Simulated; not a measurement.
```yaml
crystal:
  periodic: [false, false, false]
  atoms:
    - {symbol: Si, position_ang: [0.714419, 1.629278, 0.752183]}
    - {symbol: H, position_ang: [0.612972, 1.667516, 2.245936]}
    - {symbol: C, position_ang: [2.661293, 1.688275, 0.408594]}
    - {symbol: H, position_ang: [3.052467, 2.621966, 0.822877]}
    - {symbol: H, position_ang: [2.798401, 1.643575, -0.666284]}
    - {symbol: H, position_ang: [3.150558, 0.830398, 0.899693]}
    - {symbol: C, position_ang: [-0.071341, 3.214452, 0.163398]}
    - {symbol: H, position_ang: [0.251916, 3.487709, -0.950069]}
    - {symbol: H, position_ang: [0.163922, 4.051951, 0.780574]}
    - {symbol: H, position_ang: [-1.138352, 3.103529, 0.154778]}
    - {symbol: N, position_ang: [0.104681, 0.135839, 0.190662]}
    - {symbol: Si, position_ang: [-0.640433, -1.053958, 1.459240]}
    - {symbol: C, position_ang: [-0.461662, -2.831319, 0.786880]}
    - {symbol: C, position_ang: [0.436068, -0.999484, 2.948276]}
    - {symbol: C, position_ang: [-2.343822, -0.608513, 1.786157]}
    - {symbol: Si, position_ang: [-0.083172, -0.235320, -1.577615]}
    - {symbol: C, position_ang: [0.276614, 1.290000, -2.644124]}
    - {symbol: C, position_ang: [-1.848796, -0.765336, -1.906621]}
    - {symbol: C, position_ang: [1.200406, -1.555819, -2.088993]}
    - {symbol: H, position_ang: [0.582813, -3.185393, 0.672918]}
    - {symbol: H, position_ang: [-0.887075, -3.014930, -0.241110]}
    - {symbol: H, position_ang: [-0.919632, -3.429939, 1.538959]}
    - {symbol: H, position_ang: [1.520633, -1.019711, 2.759128]}
    - {symbol: H, position_ang: [0.257122, -1.875251, 3.637206]}
    - {symbol: H, position_ang: [0.223406, -0.129197, 3.578765]}
    - {symbol: H, position_ang: [-2.992570, -0.620890, 0.862802]}
    - {symbol: H, position_ang: [-2.845727, -1.247269, 2.563233]}
    - {symbol: H, position_ang: [-2.448367, 0.485046, 2.084262]}
    - {symbol: H, position_ang: [-0.510327, 2.022995, -2.445166]}
    - {symbol: H, position_ang: [0.230825, 0.949141, -3.634567]}
    - {symbol: H, position_ang: [1.217471, 1.763319, -2.404134]}
    - {symbol: H, position_ang: [-2.497949, 0.012233, -1.768249]}
    - {symbol: H, position_ang: [-1.870764, -0.965114, -3.029346]}
    - {symbol: H, position_ang: [-2.182695, -1.665069, -1.384217]}
    - {symbol: H, position_ang: [1.140322, -1.694959, -3.142029]}
    - {symbol: H, position_ang: [1.022438, -2.531237, -1.572676]}
    - {symbol: H, position_ang: [2.238584, -1.231289, -1.812417]}
basis:
  gaussian: {orbitals: "6-31G*", final_grid: {core_spheres: 5, valence_spheres: 4, degree: 11}, nuclear_model: gaussian}
hamiltonian: {xc: {name: PBE-QIDH}}
scf: {omitted_lower_state_checks: [starts]}
output: {forces: true}
```

```sh
$ dft run in.yaml --threads 2 --pin off --events-out ev --progress --plain --max-ram 31744MiB --backend cuda --devices 0, --max-vram 18GiB
```

It prints (some lines left out):

```
Functional definition: PBE-QIDH
  name "PBE-QIDH"
  cite "Brémond, Sancho-García, Pérez-Jiménez & Adamo, J. Chem. Phys. 141, 031101 (2014) doi:10.1063/1.4890314"
  cite "Perdew, Burke & Ernzerhof, Phys. Rev. Lett. 77, 3865 (1996) doi:10.1103/PhysRevLett.77.3865"
  parameter a = 3^(-1/3)
  parameter c = 1/3
  exchange = (1 - a)*pbe_x + a*exact_x
  correlation = (1 - c)*pbe_c + c*(mp2_os + mp2_ss)
these checks for a lower state are left out or cut short: starts
2566 factors; integrals over basis functions are off by at most 1.1e-3 eV
mean field evaluation 1: about -33766.8123 eV, gradient 7.1e1 eV
mean field evaluation 2: about -33766.8947 eV, gradient 7.1e1 eV
mean field evaluation 4: about -33778.1289 eV, gradient 8.6e0 eV
mean field evaluation 8: about -33778.3016 eV, gradient 2.2e-1 eV
mean field evaluation 16: about -33778.3017 eV, gradient 2.1e-5 eV
mean field -33778.30173200 eV, -1241.3296928956 hartree, gradient 5.7e-6 eV, S^2 0.000000; 0 other end points of the search recorded, 0 dependent functions left out
24 core orbitals not correlated: weight in the atoms' cores, before any rotation towards them, 1.000 or more for the frozen orbitals, at most 0.000 for the correlated occupied ones
reference -33778.30175895 eV, -1241.3296938861 hartree; 37, 37 occupied and 181, 181 virtual orbitals, 2566 factors
second order -45.78210671 eV of doubles, -0.00000000 eV of singles
the calculation of the forces begins
Total energy: -33793.56246118 eV, -1241.8905143492 hartree
Atom 0 at     0.714419     1.629278     0.752183 Å, force     2.444987     0.238304     0.641242 eV/Å
Atom 1 at     0.612972     1.667516     2.245936 Å, force    -0.227607    -0.012762    -0.153473 eV/Å
Atom 2 at     2.661293     1.688275     0.408594 Å, force    -1.672167    -0.045422     0.751402 eV/Å
Atom 3 at     3.052467     2.621966     0.822877 Å, force     0.178620    -0.129186    -0.241465 eV/Å
Atom 4 at     2.798401     1.643575    -0.666284 Å, force     0.380908     0.029749    -0.154255 eV/Å
Atom 5 at     3.150558     0.830398     0.899693 Å, force    -0.171782     0.359863    -0.315695 eV/Å
Atom 6 at    -0.071341     3.214452     0.163398 Å, force     0.758576     0.027291    -3.264235 eV/Å
Atom 7 at     0.251916     3.487709    -0.950069 Å, force    -0.689453    -0.560042     2.530168 eV/Å
Atom 8 at     0.163922     4.051951     0.780574 Å, force     0.363815     0.603637     0.552325 eV/Å
Atom 9 at    -1.138352     3.103529     0.154778 Å, force    -0.744736     0.002439    -0.074173 eV/Å
Atom 10 at     0.104681     0.135839     0.190662 Å, force    -1.689810    -1.712028    -0.149315 eV/Å
Atom 11 at    -0.640433    -1.053958     1.459240 Å, force     3.119779     0.252004    -2.945504 eV/Å
Atom 12 at    -0.461662    -2.831319     0.786880 Å, force     0.540407     0.685135    -1.708194 eV/Å
Atom 13 at     0.436068    -0.999484     2.948276 Å, force     0.291173    -0.704649     2.029786 eV/Å
Atom 14 at    -2.343822    -0.608513     1.786157 Å, force    -3.224049     1.492177     0.217112 eV/Å
Atom 15 at    -0.083172    -0.235320    -1.577615 Å, force     0.992997     0.048967     1.707230 eV/Å
Atom 16 at     0.276614     1.290000    -2.644124 Å, force    -0.839462    -0.007992     2.254186 eV/Å
Atom 17 at    -1.848796    -0.765336    -1.906621 Å, force     2.016229    -2.287897    -2.303427 eV/Å
Atom 18 at     1.200406    -1.555819    -2.088993 Å, force     0.100961     0.034098     1.879373 eV/Å
Atom 19 at     0.582813    -3.185393     0.672918 Å, force    -0.389136     0.525388     0.429739 eV/Å
Atom 20 at    -0.887075    -3.014930    -0.241110 Å, force    -0.032438     0.143359     1.326084 eV/Å
Atom 21 at    -0.919632    -3.429939     1.538959 Å, force    -0.644834    -0.964442     0.363283 eV/Å
Atom 22 at     1.520633    -1.019711     2.759128 Å, force    -0.443779     0.149248    -0.234923 eV/Å
Atom 23 at     0.257122    -1.875251     3.637206 Å, force    -0.000510     0.656417    -0.809063 eV/Å
Atom 24 at     0.223406    -0.129197     3.578765 Å, force     0.157266    -0.012872    -0.199181 eV/Å
Atom 25 at    -2.992570    -0.620890     0.862802 Å, force     0.746242    -0.430470     0.844852 eV/Å
Atom 26 at    -2.845727    -1.247269     2.563233 Å, force     0.489358     0.681952    -0.691046 eV/Å
Atom 27 at    -2.448367     0.485046     2.084262 Å, force     0.369100    -1.398021     0.056630 eV/Å
Atom 28 at    -0.510327     2.022995    -2.445166 Å, force     0.061448    -0.033326    -0.367628 eV/Å
Atom 29 at     0.230825     0.949141    -3.634567 Å, force     0.098337    -0.119867    -1.723222 eV/Å
Atom 30 at     1.217471     1.763319    -2.404134 Å, force     0.380117    -0.020745    -0.177581 eV/Å
Atom 31 at    -2.497949     0.012233    -1.768249 Å, force    -1.892301     2.120085     0.649308 eV/Å
Atom 32 at    -1.870764    -0.965114    -3.029346 Å, force    -0.182238    -0.072102     1.319127 eV/Å
Atom 33 at    -2.182695    -1.665069    -1.384217 Å, force     0.053635     0.208773    -0.110632 eV/Å
Atom 34 at     1.140322    -1.694959    -3.142029 Å, force     0.142598    -0.336995    -1.044978 eV/Å
Atom 35 at     1.022438    -2.531237    -1.572676 Å, force     0.130475     0.767099    -0.568660 eV/Å
Atom 36 at     2.238584    -1.231289    -1.812417 Å, force    -0.972727    -0.177165    -0.315196 eV/Å
Dipole moment:    -0.329352    -0.145496    -0.046414 e Å
Checks for a lower state left out: starts
```

Hardware: 2 threads of AMD EPYC 7R13 on a shared host and a share (18 GiB) of an NVIDIA H100 80GB HBM3. Wall time 3.5 s, peak host memory 1.7 GiB.

The 6-31G sets use Cartesian d functions. Correlated methods freeze 24 core orbitals.
